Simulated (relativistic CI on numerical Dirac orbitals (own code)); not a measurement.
**Forbidden transitions in Fl CXI**

These numbers are calculated, not measured: Dirac-Coulomb-Breit CI, orbitals from a KLI potential per configuration, model QED (radiative potential, 1s self-energy scaled to tabulated hydrogen-like ionisation energies up to Z = 110 and extrapolated), unscaled Slater integrals (own radial code, finite nucleus).

Configurations in the expansion (outside the closed core 1s2): 2s2, 2s 2p, 2p2, 2p 3s, 2s 3s, 2p 3p, 2s 3p, 2s 3d, 2s 4s, 2s 4p, 2s 4d, 2s 4f, 2s 5s, 2s 5p, 3s2, 2s 5d, 2s 5f, 2s 5g, 3s 3p, 3p2. Levels of other configurations are missing.

```csv
λ vac (nm),Lower,Upper,Type,A (s⁻¹),E lower (Ry),E upper (Ry)
0.02479,2s 2p 3P°_0 [2],2s 5f 3F°_2 [56],E2,3.35e+13,19.05,3695.43
0.02481,2s 2p 3P°_1 [3],2s 5f 3F°_3 [55],E2,5.52e+13,21.73,3695.34
0.02490,2s 2p 3P°_1 [3],2s 5p 3P°_2 [49],E2,5.19e+12,21.73,3681.95
0.02671,2s2 1S_0 [1],2s 4d 1D_2 [37],E2,9.71e+13,0.00,3411.26
0.02689,2s 2p 3P°_1 [3],2s 4f 3F°_3 [36],E2,7.33e+13,21.73,3411.23
0.02707,2s 2p 3P°_0 [2],2s 4p 3P°_2 [31],E2,5.92e+12,19.05,3385.07
0.02709,2s 2p 3P°_1 [3],2s 4p 3P°_2 [31],E2,8.90e+12,21.73,3385.07
0.03248,2s2 1S_0 [1],2s 3d 1D_2 [26],E2,3.16e+14,0.00,2805.67
0.03323,2s 2p 3P°_2 [5],2s 5f 3F°_4 [57],E2,6.77e+13,958.63,3701.08
0.03338,2s 2p 1P°_1 [6],2s 5f 1F°_3 [60],E2,5.76e+13,971.54,3701.19
0.03344,2s 2p 3P°_0 [2],2s 3p 3P°_2 [19],E2,1.00e+13,19.05,2744.01
0.03347,2s 2p 3P°_1 [3],2s 3p 3P°_2 [19],M1,5.08e+12,21.73,2744.01
0.03347,2s 2p 3P°_1 [3],2s 3p 3P°_2 [19],E2,1.52e+13,21.73,2744.01
0.03699,2s 2p 3P°_2 [5],2s 4f 3F°_4 [39],E2,9.93e+13,958.63,3422.36
0.03718,2s 2p 1P°_1 [6],2s 4f 1F°_3 [40],E2,8.42e+13,971.54,3422.57
0.03756,2s 2p 3P°_2 [5],2s 4p 3P°_2 [31],E2,6.13e+12,958.63,3385.07
0.05104,2s 2p 3P°_2 [5],2s 3p 3P°_2 [19],E2,1.56e+13,958.63,2744.01
0.05141,2s 2p 1P°_1 [6],2s 3p 3P°_2 [19],E2,6.48e+12,971.54,2744.01
0.06049,2s 2p 3P°_2 [5],2s 3p 3P°_0 [14],E2,3.30e+13,958.63,2465.22
0.06101,2s 2p 1P°_1 [6],2s 3p 3P°_0 [14],M1,6.83e+12,971.54,2465.22
0.09557,2s 3d 3D_2 [21],2s 5g 3G_4 [58],E2,1.90e+13,2747.59,3701.12
0.09557,2s 3d 3D_1 [22],2s 5g 3G_3 [59],E2,1.64e+13,2747.67,3701.18
0.09699,2s 2p 3P°_0 [2],2s 2p 3P°_2 [5],E2,2.09e+11,19.05,958.63
0.09726,2s 2p 3P°_1 [3],2s 2p 3P°_2 [5],E2,3.14e+11,21.73,958.63
0.09726,2s 2p 3P°_1 [3],2s 2p 3P°_2 [5],M1,7.64e+12,21.73,958.63
0.10117,2s 3d 3D_3 [25],2s 5g 3G_5 [61],E2,2.03e+13,2803.77,3704.47
0.10138,2s 3d 1D_2 [26],2s 5g 1G_4 [62],E2,1.87e+13,2805.67,3704.52
```

Terms are leading LS components. Brackets give the number of a level in order of energy, since labels repeat. The list gives strong lines, with weight on those to low levels, among the lowest 66 of 76 levels, so that lines to higher ones, which can be the strongest, are missing. Levels whose partners in the same complex of configurations lie outside the list can be far off, and so can their lines. Rates are taken at the computed energies, electric ones in the length gauge.

At this charge energies of transitions that change n are usually good to better than 1 %, and those within a shell (Δn = 0) to a few per cent.

LS names give the leading component of a level, which can be under half, so a name can repeat, a term be missing and a line seem to break the LS rules.

The run behind this took 2.4 s on one thread (processor not recorded).
